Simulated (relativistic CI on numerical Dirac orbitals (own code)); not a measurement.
## One change at a time: Ra LXXXV

Base calculation: Dirac-Coulomb-Breit CI, orbitals from a KLI potential per configuration, QED by a radiative potential, unscaled Slater integrals.

Configurations in the expansion (outside the closed core 1s2): 2s2, 2s.2p, 2p2, 2p.3s, 2p.3p, 2s.3s, 2s.3p, 2s.3d, 2s.4s, 2s.4p, 2s.4d, 2s.4f, 3s2, 3s.3p, 3p2. Levels of other configurations are missing.

Variants: (1) P86 correlation estimate; (2) configuration mixing switched off; (3) non-relativistic limit. Shifts of the energy above 2s2 1S_0, in eV, for the lowest level and the first level of each name with at least 55 % of one term (blank where a level changes its place among those of its configuration and J or its character, or is not in the variant):

```tsv
Level	Base	Δ(1)	Δ(2)	Δ(3)
2s2 1S_0	0.0	0.0	0.0	0.0
2s.2p 3P°_0	240.3	-0.2	-11.6	-89.8
2s.2p 3P°_1	279.6	-0.2	-11.5	-129.2
2p2 3P_0	660.5	-0.5	-20.8	-272.8
2s.2p 3P°_2	3565.1	-0.2	-11.9	-3414.6
2s.2p 1P°_1	3680.0	-0.2	-11.7	-3390.8
2p2 3P_1	3928.2	-0.5	-11.8	-3540.5
2p2 1D_2	3945.4	-0.5	-11.5	
2p2 3P_2	7272.1	-0.5	-11.7	
2p2 1S_0	7358.8	-0.5	-13.7	-6819.8
2s.3s 3S_1	16606.4	+1.0	-11.0	-2613.4
2s.3s 1S_0	16653.6	+1.0	-7.9	-2630.4
2s.3p 3P°_1	16713.8	+1.0	-10.5	
2s.3p 3P°_0	16715.5	+1.0	-12.0	-2646.5
2p.3s 3P°_0	16897.5	+0.5	-12.0	-2716.7
2p.3s 3P°_1	16900.6	+0.5	-12.4	-2719.8
2p.3p 3D_1	16961.0	+0.7	-11.6	
2p.3p 3P_0	17036.4	+0.7	-15.8	-2780.9
2s.3p 3P°_2	17700.6	+1.0	-11.9	-3631.6
2s.3p 1P°_1	17709.6	+1.0	-12.5	
2s.3d 3D_1	17740.2	+1.2	-12.2	-3632.0
2s.3d 3D_2	17745.7	+1.2	-11.5	-3637.4
```

At this charge energies of transitions that change n are usually good to better than 1 %, and those within a shell (Δn = 0) to a few per cent.

Ionisation energy from the two ground configurations alone: base 29046.1 eV. The NIST ASD value (theoretical) is 29050 eV.

LS names give the leading component of a level, which can be under half, so a name can repeat, a term be missing and a line seem to break the LS rules.

Cost: 4 timed runs behind this took 0.25 to 1 s of wall time each, on one thread (processor not recorded).
